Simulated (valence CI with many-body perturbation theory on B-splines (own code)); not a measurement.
# E1 line list for No⁶⁹⁺

Calculated by valence CI with perturbative core correlation (CI+MBPT): five valence electrons over a frozen Dirac-Fock core [Ar] 3d10, a basis of 11 s, 11 p, 10 d, 8 f, 5 g, 2 h functions for each j, with the one-electron correlation potential Σ1 (screened to all orders), the two-electron term Σ2, the three-electron term Σ3, Breit, model QED; selected single and double excitations, second order for the rest, scaled by the run's own slope (own B-spline code, finite nucleus).

No measured spectrum was set against this ion. As an estimate, large intervals hold to a few tenths of a per cent, small ones and those within an open d or f shell to about a per cent. Among the levels kept, up to 2200 cm⁻¹ of a level comes from second order outside the variational space, and about a tenth of that is noise between levels of different J, which matters for small intervals.

Lines 51 to 100 of 554 in falling wavelength, among levels below 1617.0 eV, chosen from the strongest by gf and those to the six lowest levels. Wavelengths and rates use the calculated energies. Electric multipoles are in the length gauge, E1 and E2 with the static RPA response of the core. Weak lines are less certain than strong ones. Lines between different terms over intervals too small for the method are left out, as are lines whose strength nearly cancels. Where a level lies close to another of its J and parity, the split of strength between their lines is uncertain. The highest levels of a list are the least certain.

Levels are named by their leading jj configuration (3d3/2^4 stands for four electrons in 3d with j = 3/2), which in mixed levels can hold well under half, so a name can repeat and another be missing. Letters in brackets count levels of one name in rising energy.

| λ vac (nm) | Upper | Lower | A (s⁻¹) | log gf | Branch % |
| --- | --- | --- | --- | --- | --- |
| 6.500 | (4s 4p1/2^2 4d3/2 4d5/2) J=7/2 [b] | (4s^2 4p1/2 4d3/2 4d5/2) J=9/2 | 6.50e+10 | -0.48 | 3.6 |
| 6.484 | (4s 4p1/2^2 4p3/2 4f7/2) J=5/2 [b] | (4s^2 4p1/2 4p3/2 4f7/2) J=3/2 | 6.25e+10 | -0.63 | 0.9 |
| 6.476 | (4s 4p1/2^2 4d5/2^2) J=7/2 | (4s^2 4p1/2 4d5/2^2) J=9/2 | 7.97e+10 | -0.40 | 2.7 |
| 6.470 | (4s 4p1/2^2 4p3/2 4d5/2) J=7/2 [a] | (4s^2 4p1/2 4p3/2 4d5/2) J=9/2 | 2.89e+10 | -0.84 | 1.7 |
| 6.426 | (4s 4p1/2^2 4p3/2 4f7/2) J=5/2 [b] | (4s^2 4p1/2 4p3/2 4f7/2) J=5/2 [b] | 5.61e+10 | -0.68 | 0.8 |
| 6.412 | (4s 4p1/2^2 4d5/2^2) J=7/2 | (4s^2 4p1/2 4d5/2^2) J=7/2 | 2.92e+10 | -0.84 | 1.0 |
| 6.364 | (4s 4p1/2^2 4p3/2 4f5/2) J=7/2 [b] | (4s^2 4p1/2 4p3/2 4f5/2) J=9/2 | 7.74e+10 | -0.43 | 1.4 |
| 6.360 | (4s 4p1/2^2 4p3/2 4f7/2) J=7/2 [b] | (4s^2 4p1/2 4p3/2 4f7/2) J=9/2 [b] | 6.51e+10 | -0.50 | 1.0 |
| 6.335 | (4s 4p1/2^2 4p3/2 4d5/2) J=5/2 [b] | (4s^2 4p1/2 4p3/2 4d5/2) J=7/2 [b] | 8.96e+10 | -0.49 | 1.3 |
| 6.320 | (4s 4p1/2^2 4p3/2 4f7/2) J=7/2 [b] | (4s^2 4p1/2 4p3/2 4f7/2) J=7/2 [b] | 3.98e+10 | -0.72 | 0.6 |
| 6.286 | (4s 4p1/2^2 4p3/2 4f7/2) J=9/2 [b] | (4s^2 4p1/2 4p3/2 4f7/2) J=11/2 | 8.92e+10 | -0.28 | 1.3 |
| 6.251 | (4s 4p1/2^2 4d3/2 4d5/2) J=5/2 [b] | (4s^2 4p1/2 4d3/2 4d5/2) J=7/2 | 4.03e+10 | -0.85 | 1.4 |
| 6.246 | (4s 4p1/2^2 4p3/2 4d5/2) J=5/2 [b] | (4s^2 4p1/2 4p3/2 4d5/2) J=5/2 [b] | 3.17e+10 | -0.95 | 0.4 |
| 6.215 | (4p1/2^2 4p3/2^3) J=3/2 | (4s 4p1/2 4p3/2^3) J=5/2 | 1.03e+11 | -0.62 | 0.8 |
| 6.209 | (4s 4p1/2^2 4p3/2^2) J=3/2 | (4s^2 4p1/2 4p3/2^2) J=5/2 | 1.02e+11 | -0.63 | 1.2 |
| 6.205 | (4s 4p1/2^2 4p3/2 4f7/2) J=7/2 [b] | (4s^2 4p1/2 4p3/2 4f7/2) J=5/2 [a] | 2.92e+10 | -0.87 | 0.5 |
| 6.200 | (4s 4p1/2 4p3/2^3) J=3/2 [b] | (4s^2 4p3/2^3) J=3/2 | 5.47e+10 | -0.90 | 0.4 |
| 6.155 | (4s 4p1/2^2 4p3/2 4f5/2) J=5/2 [b] | (4s^2 4p1/2 4p3/2 4f5/2) J=7/2 [a] | 3.71e+10 | -0.90 | 0.5 |
| 6.140 | (4s 4p1/2^2 4p3/2 4d5/2) J=7/2 [b] | (4s^2 4p1/2 4p3/2 4d5/2) J=9/2 | 6.68e+10 | -0.52 | 1.0 |
| 6.124 | (4s 4p1/2^2 4p3/2 4d3/2) J=5/2 [b] | (4s^2 4p1/2 4p3/2 4d3/2) J=7/2 | 9.79e+10 | -0.48 | 1.0 |
| 6.087 | (4s 4p1/2^2 4p3/2 4d3/2) J=3/2 [b] | (4s^2 4p1/2 4p3/2 4d3/2) J=5/2 [a] | 5.41e+10 | -0.92 | 1.1 |
| 6.083 | (4s 4p1/2^2 4p3/2 4f7/2) J=9/2 [b] | (4s^2 4p1/2 4p3/2 4f7/2) J=9/2 [a] | 3.04e+10 | -0.77 | 0.5 |
| 6.024 | (4s 4p1/2^2 4p3/2^2) J=1/2 | (4s^2 4p1/2 4p3/2^2) J=3/2 | 5.89e+08 | -3.19 | 0.0 |
| 5.991 | (4s 4p1/2 4p3/2^2 4d3/2) J=5/2 [e] | (4s^2 4p3/2^2 4d3/2) J=7/2 | 7.94e+10 | -0.59 | 0.3 |
| 5.972 | (4s 4p1/2^2 4p3/2^2) J=3/2 | (4s^2 4p1/2 4p3/2^2) J=3/2 | 3.42e+10 | -1.14 | 0.4 |
| 5.867 | (4s 4p1/2^2 4p3/2 4d5/2) J=7/2 [b] | (4s^2 4p1/2 4p3/2 4d5/2) J=7/2 [a] | 3.13e+10 | -0.89 | 0.5 |
| 5.866 | (4s 4p1/2 4p3/2^2 4d3/2) J=3/2 [f] | (4s^2 4p3/2^2 4d3/2) J=5/2 | 5.11e+10 | -0.98 | 0.2 |
| 5.457 | (4s 4p1/2 4p3/2^2 4d3/2) J=3/2 [a] | (4s 4p1/2 4p3/2^3) J=5/2 | 6.11e+10 | -0.96 | 1.1 |
| 5.184 | (4s^2 4p1/2 4p3/2 4d3/2) J=3/2 [a] | (4s^2 4p1/2 4p3/2^2) J=1/2 | 1.47e+10 | -1.62 | 1.7 |
| 5.183 | (4s^2 4p1/2 4p3/2 4d3/2) J=1/2 [a] | (4s^2 4p1/2 4p3/2^2) J=1/2 | 1.42e+10 | -1.94 | 33.2 |
| 4.985 | (4s^2 4p1/2 4p3/2 4d3/2) J=5/2 [a] | (4s^2 4p1/2 4p3/2^2) J=5/2 | 3.48e+10 | -1.11 | 79.3 |
| 4.953 | (4s^2 4p1/2 4p3/2 4d3/2) J=3/2 [a] | (4s^2 4p1/2 4p3/2^2) J=5/2 | 3.72e+10 | -1.26 | 4.2 |
| 4.822 | (4s^2 4p1/2 4d3/2 4f7/2) J=11/2 | (4s^2 4p1/2 4p3/2 4f7/2) J=11/2 | 4.79e+10 | -0.70 | 10.5 |
| 4.815 | (4s^2 4p1/2 4p3/2 4d3/2) J=7/2 | (4s^2 4p1/2 4p3/2^2) J=5/2 | 1.02e+10 | -1.55 | 96.8 |
| 4.801 | (4s^2 4p1/2 4p3/2 4d3/2) J=3/2 [a] | (4s^2 4p1/2 4p3/2^2) J=3/2 | 2.09e+10 | -1.54 | 2.3 |
| 4.801 | (4s^2 4p1/2 4p3/2 4d3/2) J=1/2 [a] | (4s^2 4p1/2 4p3/2^2) J=3/2 | 2.51e+10 | -1.76 | 58.7 |
| 4.793 | (4s^2 4p1/2^2 4d3/2) J=3/2 | (4s^2 4p1/2^2 4p3/2) J=3/2 | 6.02e+10 | -1.08 | 100.0 |
| 4.742 | (4s 4p1/2^2 4d3/2 4d5/2) J=7/2 [b] | (4s 4p1/2^2 4p3/2 4d5/2) J=7/2 [a] | 4.60e+10 | -0.91 | 2.5 |
| 4.726 | (4s^2 4p1/2 4d3/2 4d5/2) J=9/2 | (4s^2 4p1/2 4p3/2 4d5/2) J=9/2 | 6.05e+10 | -0.69 | 16.3 |
| 4.634 | (4s^2 4p1/2 4d3/2 4f5/2) J=9/2 | (4s^2 4p1/2 4d3/2 4d5/2) J=9/2 | 5.19e+10 | -0.78 | 44.1 |
| 4.528 | (4s^2 4p1/2 4p3/2 4d3/2) J=3/2 [b] | (4s^2 4p1/2 4p3/2^2) J=1/2 | 9.87e+09 | -1.92 | 0.0 |
| 4.510 | (4s^2 4p1/2 4p3/2 4d3/2) J=1/2 [b] | (4s^2 4p1/2 4p3/2^2) J=1/2 | 2.65e+09 | -2.79 | 0.0 |
| 4.496 | (4s 4p1/2^2 4d3/2 4d5/2) J=9/2 | (4s 4p1/2^2 4p3/2 4d5/2) J=9/2 | 7.85e+10 | -0.62 | 20.8 |
| 4.431 | (4s^2 4p1/2^2 4f5/2) J=5/2 | (4s^2 4p1/2^2 4d5/2) J=5/2 | 2.34e+10 | -1.38 | 2.3 |
| 4.412 | (4s^2 4p1/2 4p3/2 4d3/2) J=5/2 [b] | (4s^2 4p1/2 4p3/2^2) J=5/2 | 7.39e+09 | -1.89 | 0.0 |
| 4.351 | (4s^2 4p1/2 4p3/2 4d3/2) J=3/2 [b] | (4s^2 4p1/2 4p3/2^2) J=5/2 | 6.82e+09 | -2.11 | 0.0 |
| 4.313 | (4s^2 4p1/2 4d3/2 4f7/2) J=9/2 [b] | (4s^2 4p1/2 4p3/2 4f7/2) J=7/2 [a] | 5.00e+10 | -0.86 | 0.3 |
| 4.291 | (4s^2 4p1/2 4p3/2 4d3/2) J=5/2 [b] | (4s^2 4p1/2 4p3/2^2) J=3/2 | 6.71e+09 | -1.95 | 0.0 |
| 4.233 | (4s^2 4p1/2 4p3/2 4d3/2) J=3/2 [b] | (4s^2 4p1/2 4p3/2^2) J=3/2 | 2.66e+09 | -2.54 | 0.0 |
| 4.218 | (4s^2 4p1/2 4p3/2 4d3/2) J=1/2 [b] | (4s^2 4p1/2 4p3/2^2) J=3/2 | 4.81e+10 | -1.59 | 0.2 |

(1) How does gf follow from A for the line at 6.124 nm?

Answers

(1) gf = 1.4992 × (2J+1)_upper × A / σ², with σ = 1632952 cm⁻¹ and 2J+1 = 6: gf = 0.330.

The run behind this took 5.2 min on one thread of Arm Neoverse V1. The host was shared with other jobs, which can slow a run.
